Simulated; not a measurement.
`[NH2][GeH]1[CH2][SiH2]1` + `[F][ZnH]` → `[F][Zn][GeH]1[CH2][SiH2]1` + NH₃  (formal exchange of groups at a Ge–N bond)

Computed with an electronic-structure code on PBE0-D4/def2-TZVP structures; ΔE is electronic, products minus reactants. CCSD(T)/CBS is the MP2 limit (def2-TZVPP, def2-QZVPP) plus CCSD(T) − MP2 in def2-TZVPP, frozen cores. This one scheme is used for every species. Functionals use def2-TZVPP. For Ge outer-core shells are correlated without core-valence functions, which leaves a few kJ/mol of doubt a bond. Scalar relativity is left out up to krypton. Each species was taken in one conformer, which may not be the lowest.

| level | ΔE (kJ/mol) |
| --- | --- |
| PBE | -82.8 |
| CAM-B3LYP | -70.4 |

What does CCSD(T)/CBS give? (Estimate.)

The calculation gave: -83.4 kJ/mol. The listed levels differ from it by 0.6, 13.0 kJ/mol.

Largest T1 diagnostic among the species: 0.018.

Leaving LDA and LC-ωPBE aside and taking each functional with its dispersion term where it has one, the values, not all of them listed here, spread over 16.4 kJ/mol, from HSE06-D4 to B97M-V. LDA lies +7.2 kJ/mol from PBE without D4. In def2-TZVPP, CCSD(T) changes the Hartree–Fock value by −3.9 kJ/mol (the triples alone add −0.8 kJ/mol) and MP2 changes it by −7.1 kJ/mol. From BLYP to BHLYP (50 % exact exchange), in def2-TZVPP and without D4, ΔE moves by +3.6 kJ/mol.

CCSD(T)/CBS has its own doubt, a few kJ/mol and more with outer-core shells, so smaller differences from it don't rank the levels.

Wall-clock times of runs on species here (3 to 11 atoms): PBE0-D4/def2-TZVPP single point (4 runs), 0.46 to 2.4 s each on 2 to 4 threads, plus one NVIDIA H100 GPU for one of the runs; PBE0-D4/def2-TZVP vibrational analysis (4 runs), 7.5 s to 1.7 min each on 2 to 4 threads, plus one NVIDIA H100 GPU for one of the runs. They ran on AMD EPYC 7R13 or Intel Xeon 6975P-C. The hosts and some GPUs were shared, so the times are rough. The program was a development build.
